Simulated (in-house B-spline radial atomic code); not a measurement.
A calculation on Fr6+: its settings, and results tabulated from the run. Method: scalar-relativistic (X2C) M06-L, spin-polarised, spherical fractional occupations, Fermi nucleus of rms radius 5.6951 fm. Calculated with a radial B-spline atomic code at the basis-set limit.

Command:
```bash
python run_scf.py task.json out
```
Settings (nuclear radius in fm, mass in u):
```
Z                87
configuration    [Xe] 4f14 5d10 6s2 6p1
hamiltonian      x2c
method           m06l
spin_polarised   True
nucleus          fermi
rms_radius       5.6951
atomic_mass      223.01973
speed_of_light   137.035999084
```

Output (hartree, bohr):
```
 radial grid: 68 intervals, B-splines of order 8, outer radius 28.6567 bohr

 iter        energy (Eh)    residual
    1      -24256.260668    4.01e-01
    2      -24256.311637    9.07e-03
    3      -24256.311939    3.58e-03
    4      -24256.311977    1.89e-03
    5      -24256.311990    4.72e-04
    6      -24256.311992    2.84e-04
    7      -24256.311993    1.31e-04
    8      -24256.311993    6.34e-05
    9      -24256.311993    1.29e-05
   10      -24256.311993    5.11e-06
   11      -24256.311993    4.23e-06
   12      -24256.311993    1.40e-06
   13      -24256.311993    5.87e-07

 total energy                    -24256.31199
 kinetic                           28912.5257
 electron-nucleus                 -61752.7677
 Hartree                            9019.6925
 exchange-correlation               -435.7625

 orbital      occ     eigenvalue          <r>       <r^2>       <1/r>       r_max
 1s up      1.000     -3714.6515    0.0138967 0.000276465     126.586    0.007909
 1s down    1.000     -3714.6497    0.0138967 0.000276465     126.586    0.007909
 2s up      1.000      -682.8805     0.061231  0.00451322     30.0897      0.0523
 2s down    1.000      -682.8800     0.061231  0.00451322     30.0897      0.0523
 2p up      3.000      -581.2239     0.056437  0.00391788     22.9891     0.04351
 2p down    3.000      -581.2224    0.0564371  0.00391789     22.9891     0.04351
 3s up      1.000      -171.0145     0.159623   0.0293171     10.7139      0.1483
 3s down    1.000      -171.0137     0.159623    0.029317     10.7138      0.1483
 3p up      3.000      -142.0450     0.162315   0.0306887     8.85113      0.1491
 3p down    3.000      -142.0439     0.162315   0.0306886      8.8511      0.1491
 3d up      5.000      -113.0406     0.148395   0.0257648     8.07388      0.1222
 3d down    5.000      -113.0393     0.148395   0.0257647     8.07387      0.1222
 4s up      1.000       -43.6250     0.349657    0.138072      4.4798      0.3323
 4s down    1.000       -43.6237     0.349662    0.138074     4.47959      0.3323
 4p up      3.000       -34.0287      0.37296    0.158113     3.81826      0.3512
 4p down    3.000       -34.0274     0.372955    0.158106     3.81818      0.3512
 4d up      5.000       -23.1209     0.390851    0.176065     3.39345      0.3568
 4d down    5.000       -23.1191     0.390829    0.176041     3.39356      0.3568
 5s up      1.000       -10.7270     0.753901    0.634832     1.88564      0.7084
 5s down    1.000       -10.7214     0.754179    0.635222     1.88463      0.7085
 5p up      3.000        -7.9005     0.844432    0.799687     1.59879      0.7834
 5p down    3.000        -7.8965     0.844318    0.799129     1.59831      0.7839
 4f up      7.000       -11.5556     0.396934    0.186102     3.01946      0.3155
 4f down    7.000       -11.5529     0.396883    0.186052     3.01975      0.3155
 5d up      5.000        -4.6149      1.01677     1.17469      1.2907      0.9018
 5d down    5.000        -4.6079      1.01405     1.16736     1.29326       0.902
 6s up      1.000        -3.2977       1.6397     2.97784    0.808155       1.535
 6s down    1.000        -3.2525      1.63779     2.97439    0.810997       1.532
 6p up      1.000        -2.5612      1.89094     3.95844     0.68029       1.784
```

Run time, properties included: 0.89 s on 1 thread of Arm Neoverse V1, on a shared host.

States collapsed into the nucleus by a negative tau potential were left out of the aufbau.

One-electron X2C: radii and densities carry no picture-change correction, so inner-shell <1/r> comes out high (for 1s by about 2 % at Z = 33, 5 % at 54, 10 % at 75, 30 % at 118) and <r> low.
